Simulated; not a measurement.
(iPr2Al-mu-Cl)2 (C12H28Al2Cl2), relaxed as a singlet with RKS r2SCAN-D4/def2-SVP, starting from the GFN2-xTB geometry. Force threshold 0.03 eV/Å.

Start:

Cartesian coordinates in Å:
```
Al 0.7842 1.2490 0.0276
C 1.5628 1.8488 1.7852
C 0.8282 3.0933 2.3117
C 3.0421 2.1943 1.5494
C 1.1551 2.2449 -1.6910
C 2.4484 1.7363 -2.3531
C 0.0241 2.2780 -2.7318
Cl -1.3591 0.7636 0.2559
Al -0.9627 -1.4114 0.1145
C -1.8418 -2.1751 -1.5279
C -1.7341 -1.3567 -2.8246
C -3.3211 -2.3875 -1.1643
C -1.1393 -2.2369 1.9471
C -0.7966 -3.7312 1.8254
C -0.2879 -1.5925 3.0543
Cl 1.1596 -0.9176 -0.2586
H 1.5407 1.1031 2.5969
H 0.8344 3.8842 1.5619
H -0.2109 2.8599 2.5451
H 1.3031 3.4813 3.2139
H 3.5105 2.5855 2.4535
H 3.5967 1.3115 1.2301
H 3.1358 2.9493 0.7691
H 1.3498 3.2931 -1.4052
H 3.2694 1.7318 -1.6360
H 2.3189 0.7201 -2.7248
H 2.7342 2.3690 -3.1946
H 0.3130 2.8692 -3.6021
H -0.8789 2.7159 -2.3058
H -0.2132 1.2709 -3.0723
H -1.4315 -3.1740 -1.7506
H -0.6895 -1.2273 -3.1097
H -2.2509 -1.8555 -3.6458
H -2.1813 -0.3711 -2.6949
H -3.4059 -2.9818 -0.2542
H -3.8611 -2.9014 -1.9605
H -3.8125 -1.4313 -0.9835
H -2.1865 -2.1882 2.2899
H -0.9689 -4.2603 2.7635
H 0.2492 -3.8637 1.5482
H -1.4067 -4.1985 1.0520
H 0.7735 -1.6662 2.8163
H -0.5404 -0.5373 3.1674
H -0.4531 -2.0874 4.0123
```

```
step  energy (eV)  largest force component (eV/Å)  SCF passes
   1  -51113.8612                           1.697          20
   2  -51114.3175                           0.987          17
   3  -51114.4075                           0.152          19
   4  -51114.4149                           0.047          19
   5  -51114.4171                           0.036          19
   6  -51114.4193                           0.028          18
   7  -51114.4202                           0.025          19
   8  -51114.4208                           0.013          19
   9  -51114.4212                           0.025          19
```

Force components are those of the run's own axes.

End:

```csv
atom,x (Å),y (Å),z (Å)
Al1,0.7907,1.3099,-0.0308
C2,1.5465,1.8019,1.7175
C3,0.8572,3.0479,2.2939
C4,3.0658,2.0068,1.6130
C5,1.1038,2.2884,-1.7112
C6,2.4516,1.8696,-2.3252
C7,-0.0181,2.2178,-2.7537
Cl8,-1.4839,0.8420,0.2617
Al9,-1.0240,-1.4474,0.1182
C10,-1.9231,-2.1811,-1.4684
C11,-1.6798,-1.4021,-2.7659
C12,-3.4264,-2.3443,-1.1893
C13,-1.0933,-2.2282,1.9219
C14,-0.6479,-3.6993,1.8662
C15,-0.3181,-1.4540,2.9939
Cl16,1.2027,-0.9676,-0.4024
H17,1.3613,0.9579,2.4097
H18,0.9843,3.9278,1.6369
H19,-0.2268,2.8982,2.4358
H20,1.2796,3.3264,3.2777
H21,3.5094,2.2654,2.5929
H22,3.5879,1.1044,1.2500
H23,3.3196,2.8332,0.9245
H24,1.2021,3.3468,-1.3848
H25,3.2927,1.9626,-1.6158
H26,2.4272,0.8196,-2.6675
H27,2.7024,2.4886,-3.2068
H28,0.2168,2.8365,-3.6398
H29,-0.9872,2.5637,-2.3566
H30,-0.1659,1.1852,-3.1153
H31,-1.4922,-3.1976,-1.5945
H32,-0.6069,-1.3207,-3.0079
H33,-2.1760,-1.8842,-3.6287
H34,-2.0798,-0.3751,-2.6983
H35,-3.6269,-2.9598,-0.2950
H36,-3.9471,-2.8259,-2.0380
H37,-3.9172,-1.3666,-1.0316
H38,-2.1689,-2.2123,2.2006
H39,-0.7447,-4.1912,2.8522
H40,0.4136,-3.7895,1.5714
H41,-1.2392,-4.2940,1.1483
H42,0.7625,-1.4280,2.7667
H43,-0.6602,-0.4093,3.0843
H44,-0.4243,-1.9222,3.9902
```

By distances, no bond broke or formed. The bond that changes most is Al1–Cl8, from 2.21 to 2.34 Å (atoms count from 1).

The force fell under the threshold at step 6, but the optimiser went on. No frequencies were taken in this run, so the end may be a saddle point.

It took 51 s on 2 threads of AMD EPYC 7R13 on a shared host and a share (18 GiB) of an NVIDIA H100 80GB HBM3.
